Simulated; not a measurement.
Neutral berkelium inside a hard spherical wall (all orbitals vanish at R), configuration held at [Rn] 5f9 7s2 and not refilled when levels cross. All-electron calculation, scalar-relativistic Kohn-Sham, r2SCAN, spin-polarised, spherical densities, finite nucleus; open shells are filled with parallel spins first (spin-orbit coupling, left out, can overturn this in heavy ions); meta-GGA in the generalised Kohn-Sham scheme; Fermi nuclear charge, rms radius 5.82 fm (estimated from 0.836 A^(1/3) + 0.57 fm). Program: a radial shooting solver on a logarithmic mesh with Libxc functionals. Eigenvalues in eV for spin up, with the zero of energy where the potential of the charges vanishes at infinity; a dash marks a level that is unbound or too diffuse for the functional's potential to be trusted. A positive occupied level is held by the wall or, in an anion where self-interaction has pushed it up, behind a barrier. The pressure on the wall is -dE/dV.

R (bohr) = free: E (hartree) -32052.0579; kinetic (hartree) 38549.500; e(6s) -56.986; e(6p) -25.536; e(5f) -5.112; e(7s) -4.139; e(6d, empty) -0.969; e(7p, empty) -0.644; pressure (GPa) 0
R (bohr) = 20: E (hartree) -32052.0579; kinetic (hartree) 38549.500; e(6s) -56.986; e(6p) -25.536; e(5f) -5.112; e(7s) -4.139; e(6d, empty) -0.969; e(7p, empty) -0.644; pressure (GPa) < 0.0001
R (bohr) = 10: E (hartree) -32052.0558; kinetic (hartree) 38549.521; e(6s) -56.850; e(6p) -25.402; e(5f) -4.978; e(7s) -4.033; e(6d, empty) -0.837; e(7p, empty) -0.354; pressure (GPa) 0.0490
R (bohr) = 7: E (hartree) -32052.0185; kinetic (hartree) 38549.762; e(6s) -55.835; e(6p) -24.415; e(5f) -3.978; e(7s) -3.031; e(6d, empty) 0.189; e(7p, empty) 1.797; pressure (GPa) 1.80
R (bohr) = 5: E (hartree) -32051.7730; kinetic (hartree) 38550.903; e(6s) -53.103; e(6p) -21.871; e(5f) -1.242; e(7s) 1.343; e(6d, empty) 3.425; e(7p, empty) 9.786; pressure (GPa) 28.3
R (bohr) = 4: E (hartree) -32051.1536; kinetic (hartree) 38553.647; e(6s) -49.243; e(6p) -18.340; e(5f) 2.828; e(7s) 10.052; e(6d, empty) 8.686; e(7p, empty) 23.814; pressure (GPa) 169
R (bohr) = 3.5: E (hartree) -32050.2719; kinetic (hartree) 38557.523; e(6s) -45.262; e(6p) -14.497; e(5f) 7.241; e(7s) 20.592; e(6d, empty) 14.558; e(7p, empty) 39.293; pressure (GPa) 497
R (bohr) = 1.5: E (hartree) -31954.0953; kinetic (hartree) 38890.864; e(6s) 138.23; e(6p) 217.21; e(5f) 162.78; e(7s) 561.95; e(6d, empty) 317.60; e(7p, empty) 665.92; pressure (GPa) 292000

Time and hardware: 8 timed runs behind this needed 0.36 to 0.5 s of wall time each (median 0.41 s), on one thread (processor not recorded).
